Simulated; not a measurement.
Consider the hydrogenolysis of the Si–C bond: `C#C[SiH2]S` + H₂ → `[SiH3]S` + `C#C`.

Program: an electronic-structure code. Geometries: PBE0-D4/def2-TZVP. ΔE: electronic, gas phase. CBS: MP2 limit from def2 TZ/QZ plus the TZ coupled-cluster correction, frozen cores. This one scheme is used for every species. DFT in def2-TZVPP. B3LYP here is the variant with VWN-RPA as its local correlation; programs differ in this. One conformer a species, not always the lowest.

`C#C[SiH2]S`:

Cartesian coordinates in Å:
```
C 0.134 -2.115 1.038
C -0.062 -1.090 0.433
Si -0.352 0.457 -0.476
S 1.195 1.791 0.142
H 0.308 -3.020 1.573
H -1.694 0.988 -0.135
H -0.290 0.194 -1.935
H 0.761 2.796 -0.640
```

H₂:

Cartesian coordinates in Å:
```
H 0.006 -0.339 0.156
H -0.006 0.339 -0.156
```

`[SiH3]S`:

```xyz
6

Si   -0.375    0.175   -0.328
S     1.437    0.247    0.803
H    -0.353   -0.922   -1.328
H    -0.444    1.486   -1.017
H    -1.560    0.000    0.549
H     1.294   -0.986    1.320
```

`C#C`:

```xyz
4

C     0.462    0.049    0.378
C    -0.462   -0.049   -0.378
H     1.283    0.135    1.050
H    -1.283   -0.135   -1.050
```

```json
{"level": "B3LYP-D4", "ΔE (kcal/mol)": "4.2"}
{"level": "PBE-QIDH", "ΔE (kcal/mol)": "3.9"}
{"level": "BLYP", "ΔE (kcal/mol)": "2.5"}
{"level": "BHLYP", "ΔE (kcal/mol)": "1.4"}
{"level": "CAM-B3LYP", "ΔE (kcal/mol)": "1.7"}
{"level": "HF/def2-SVP", "ΔE (kcal/mol)": "-2.1"}
{"level": "SCS-MP2/def2-QZVPP", "ΔE (kcal/mol)": "4.9"}
{"level": "MP2/CBS(def2)", "ΔE (kcal/mol)": "6.5"}
```

**Question.** What does CCSD(T)/CBS give? (Estimate.)

**Answer.** The program gave: +4.3 kcal/mol. The listed levels differ from it by -0.1, -0.4, -1.8, -2.9, -2.6, -6.4, 0.6, 2.2 kcal/mol.

Largest T1 diagnostic among the species: 0.013.

Leaving LDA and LC-ωPBE aside and taking each functional with its dispersion term where it has one, the values, not all of them listed here, spread over 3.1 kcal/mol, from CAM-B3LYP-D4 to revPBE-D4. From r2SCAN to r2SCAN0 (25 % exact exchange), in def2-TZVPP and without D4, ΔE moves by −1.0 kcal/mol.

CCSD(T)/CBS has its own doubt, a few kJ/mol and more with outer-core shells, so smaller differences from it don't rank the levels.

Wall-clock times of runs on species here (2 to 8 atoms): CCSD(T)/def2-SVP single point (4 runs), 0.1 to 2.6 s each; PBE-D4/def2-TZVPP single point (4 runs), 0.1 to 3.1 s each; PBE0-D4/def2-TZVPP single point (4 runs), 0.05 to 3.2 s each; CCSD(T)/def2-TZVPP single point (4 runs), 0.1 to 66 s each; CCSD(T)/def2-QZVPP single point (2 runs), 0.15 to 10 s each; PBE0-D4/def2-TZVP vibrational analysis (4 runs), 0.15 s to 2 min each. They ran on 2 threads of Arm Neoverse V1 (where recorded). Some hosts were shared, so the times are rough. The program was a development build.
